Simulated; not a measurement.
Harmonic frequencies (cm⁻¹) at PBE0-D4/def2-TZVP from the program: 16, 42, 58, 160, 263, 317, 351, 404, 605, 709, 742, 777, 835, 872, 881, 900, 963, 981, 989, 1153, 2264, 2275, 2331, 3929.

Each molecule was computed in one conformer, which needn't be the lowest.

(1) Which molecule is it?
A. `O[Si](O)(F)[SiH2]F`
B. `O[Si@H](F)[Si@H](O)F`
C. `O[SiH](F)O[SiH2]F`
D. `O[SiH](O)O[SiH](F)F`

Answers

(1) C.

Wall-clock times of runs on species here: PBE0-D4/def2-TZVP vibrational analysis (4 runs), 1.8 to 4.1 min each. They ran on 2 to 4 threads of AMD EPYC 7B13 or AMD EPYC 7R43 (where recorded), plus one NVIDIA H100 GPU for one of the runs. Some shared hosts and GPUs; development build.
